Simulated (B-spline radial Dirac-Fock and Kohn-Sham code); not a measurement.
The computed values come from an atomic code on a B-spline grid: Dirac-Fock energy differences between relaxed states, corrected for Breit and QED terms. Free atoms and ions in their tabulated ground configurations, energies from the vacuum level.

**Question.** Order these levels by binding energy, lowest first.
A. Hf²⁺ 3d5/2
B. Sm²⁺ 3d3/2
C. Pa⁺ 4s
D. Pr⁴⁺ 3d5/2
E. Rf²⁺ 4f5/2
F. Cs⁷⁺ 3d5/2

**Answer.** E (740.9 eV), F (826.7 eV), D (992.4 eV), B (1124.6 eV), C (1405.0 eV), A (1684.8 eV).
